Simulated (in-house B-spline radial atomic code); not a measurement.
Radial electron density of Bk XLIII (Bk42+), [Kr] 4d10 4f9. Method: scalar-relativistic (X2C) RPBE, spin-polarised, spherical fractional occupations, Fermi nucleus of rms radius 5.81532 fm. Calculated with a B-spline radial code for spherical atoms.

One-electron X2C: radii and densities carry no picture-change correction, so inner-shell <1/r> comes out high (for 1s by about 2 % at Z = 33, 5 % at 54, 10 % at 75, 30 % at 118) and <r> low.

Columns: r (bohr), 4πr²n(r) (electrons per bohr), bar.

```
0.000206    8.863 ##
0.000247    11.04 ###
0.000297    13.71 ###
0.000356    16.87 ####
0.000428    20.72 #####
0.000513    25.25 ######
0.000616    30.69 #######
0.000739    37.08 ########
0.000887    44.58 ##########
 0.00106    53.05 ############
 0.00128     63.3 ##############
 0.00153    74.19 #################
 0.00184    86.56 ####################
 0.00221    99.69 #######################
 0.00265    113.1 ##########################
 0.00318    126.1 #############################
 0.00382      138 ################################
 0.00458    147.4 ##################################
  0.0055    153.4 ###################################
  0.0066    154.7 ###################################
 0.00792    151.2 ###################################
  0.0095    143.4 #################################
  0.0114    133.7 ###############################
  0.0137    125.5 #############################
  0.0164    123.5 ############################
  0.0197    131.2 ##############################
  0.0237    149.2 ##################################
  0.0284    171.6 #######################################
  0.0341    189.3 ###########################################
  0.0409    192.3 ############################################
  0.0491    178.5 #########################################
  0.0589    158.7 ####################################
  0.0707    150.8 ###################################
  0.0848    163.3 #####################################
   0.102    181.6 ##########################################
   0.122    178.5 #########################################
   0.147    145.8 #################################
   0.176    112.1 ##########################
   0.211    104.9 ########################
   0.253    116.1 ###########################
   0.304    111.7 ##########################
   0.365    78.82 ##################
   0.438    38.62 #########
   0.526    12.56 ###
   0.631    2.633 #
   0.757   0.3311 
   0.909  0.02237 
    1.09 0.0007744
```

On this grid the curve has 4 maxima, near 0.0066, 0.0409, 0.102, 0.253 bohr.

The 4d down radial function P(r) = rR(r), positive near the nucleus:

| r (bohr) | P |
| --- | --- |
| 0.00382 | 0.003121 |
| 0.0055 | 0.007848 |
| 0.00792 | 0.01955 |
| 0.0114 | 0.04765 |
| 0.0164 | 0.1118 |
| 0.0237 | 0.2494 |
| 0.0341 | 0.5027 |
| 0.0491 | 0.8807 |
| 0.0707 | 1.231 |
| 0.102 | 1.128 |
| 0.147 | 0.1297 |
| 0.211 | -1.367 |
| 0.304 | -2.034 |
| 0.438 | -1.286 |
| 0.631 | -0.3409 |
| 0.909 | -0.02847 |

The run behind this took 0.31 s of wall time on one thread (processor not recorded).
